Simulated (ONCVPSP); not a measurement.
# Logarithmic derivatives: lead (Pb), ONCV

ONCVPSP 4.0.1 input, shortened (lines: element, Z, core and valence counts, functional; n l f; lmax; l rc ep ncon nbas qcut; lloc lpopt rc5 dvloc0; l nproj debl; icmod fcfact rcfact), PBE, scalar-relativistic:

```
  Pb 82.00   13    2        4      upf
    1    0    2.00
    2    0    2.00
    2    1    6.00
    3    0    2.00
    3    1    6.00
    3    2   10.00
    4    0    2.00
    4    1    6.00
    4    2   10.00
    4    3   14.00
    5    0    2.00
    5    1    6.00
    5    2   10.00
    6    0    1.00
    6    1    3.00
    1
    0    1.75    0.00    5    9    3.30
    1    2.45    0.00    4    7    3.90
    4    5    1.40   -2.00
    0    2    3.50
    1    3    3.10
    1    0.55    0.00
```

The phase is arctan(r·R′/R) of the radial function R(r), unwrapped; energies in Ha, scanned from -2 to 5 Ha. A pole is an energy at which the radial function vanishes at the test radius. The pseudo phase is shifted by a multiple of π to meet the all-electron one at the reference energy, and phase errors are pseudo minus all-electron; the curves can meet again beyond the range given. Levels narrower than the energy grid can be missing from the lists of poles.

Task: For each channel, where are the poles, and over which energies does the pseudopotential scatter like the atom?

Result:

| channel | radius (bohr) | reference energy (Ha) | poles, all-electron | poles, pseudo | unbroken range about the reference energy with phases within 0.05 rad | phase error 1 Ha above the reference energy (rad) |
| --- | --- | --- | --- | --- | --- | --- |
| s | 1.77 | -0.48 | 3.31 | -1.21, 3.31 | above -1.0 | +0.002 |
| p | 2.49 | -0.16 | 1.26 | 1.26 | below 3.6 | -0.001 |

Note: ghosts flagged at negative energy: s at -33.1 eV; GHOST(+) flagged for p at 99.8 eV, s at 195.4 eV. A true bound ghost makes a file unfit for plane-wave use.

Phases in the p channel:

| E (Ha) | all-electron | pseudo |
| --- | --- | --- |
| -1.98 | 1.278 | 1.274 |
| -1.62 | 1.221 | 1.218 |
| -1.26 | 1.127 | 1.124 |
| -0.90 | 0.936 | 0.933 |
| -0.54 | 0.418 | 0.416 |
| -0.18 | -0.646 | -0.646 |
| 0.18 | -1.191 | -1.191 |
| 0.54 | -1.394 | -1.395 |
| 0.90 | -1.500 | -1.500 |
| 1.26 | -1.570 | -1.571 |
| 1.62 | -1.630 | -1.631 |
| 1.98 | -1.691 | -1.692 |
| 2.34 | -1.771 | -1.772 |
| 2.70 | -1.909 | -1.909 |
| 3.06 | -2.267 | -2.268 |
| 3.42 | -3.451 | -3.469 |
| 3.78 | -4.221 | -4.195 |
| 4.14 | -4.441 | -4.437 |
| 4.50 | -4.537 | -4.536 |
| 4.86 | -4.593 | -4.593 |

Timing: the ONCVPSP run behind this took 3.2 s (wall time) on one thread (processor not recorded).
